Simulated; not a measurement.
Reaction (substitution at a C–O bond): `OC(S)O[SiH3]` + NH₃ → `NC(S)O[SiH3]` + H₂O

Program: an electronic-structure code. Geometries: PBE0-D4/def2-TZVP. ΔE: electronic, gas phase. CBS: MP2 limit from def2 TZ/QZ plus the TZ coupled-cluster correction, frozen cores. This one scheme is used for every species. One conformer a species, not always the lowest.

`OC(S)O[SiH3]`:

Z-matrix (Å, degrees):
```
C
S 1 1.818
O 1 1.392 2 114.1
O 1 1.382 2 109.1 3 121.7
H 1 1.101 2 104.1 3 -118.9
H 2 1.344 1 94.5 3 -66.8
Si 3 1.661 1 124.3 2 -41.8
H 4 0.964 1 106.9 2 -164.8
H 7 1.482 3 104.0 1 -161.1
H 7 1.482 3 112.2 1 80.4
H 7 1.486 3 110.6 1 -42.7
```

NH₃:

```xyz
4

N    -0.023    0.245    0.138
H     0.367    0.369   -0.789
H     0.577   -0.408    0.628
H    -0.922   -0.206    0.023
```

`NC(S)O[SiH3]`:

Cartesian coordinates in Å:
```
N -0.230 -0.950 -0.998
C 0.573 -0.666 0.149
S 2.358 -0.841 -0.244
O 0.333 0.622 0.617
Si -1.164 1.320 0.421
H 0.154 -0.548 -1.845
H -0.386 -1.939 -1.129
H 0.326 -1.393 0.928
H 2.814 -0.301 0.897
H -1.433 1.740 -0.976
H -1.090 2.526 1.282
H -2.255 0.431 0.898
```

H₂O:

```xyz
3

O     0.140   -0.318   -0.175
H    -0.762   -0.159    0.111
H     0.622    0.477    0.064
```

```tsv
species	MP2/CBS(def2) energy (Eh)
`OC(S)O[SiH3]`	-878.79470
NH₃	-56.48866
`NC(S)O[SiH3]`	-858.92355
H₂O	-76.36589
```

(1) Work out ΔE.

Largest T1 diagnostic among the species: 0.012.

## Answers

(1) ΔE = (-858.92355) + (-76.36589) − (-878.79470) − (-56.48866) = -0.00608 Eh = -0.17 eV. CCSD(T)/CBS gives -0.13 eV.

In def2-TZVPP, CCSD(T) changes the Hartree–Fock value by −0.05 eV (the triples alone add −0.00 eV) and MP2 changes it by −0.09 eV.

Wall-clock times of runs on species here (3 to 12 atoms): PBE0-D4/def2-TZVPP single point (4 runs), 0.2 to 6.5 s each; PBE0-D4/def2-TZVP vibrational analysis (3 runs), 0.8 s to 2.9 min each; PBE0-D4/def2-TZVP relaxation (4 runs), 0.8 to 84 s each; CCSD(T)/def2-TZVPP single point (4 runs), 0.3 s to 6.1 min each. They ran on 2 to 4 threads of various AMD EPYC and Arm Neoverse processors (where recorded). Some hosts were shared, so the times are rough. The program was a development build.
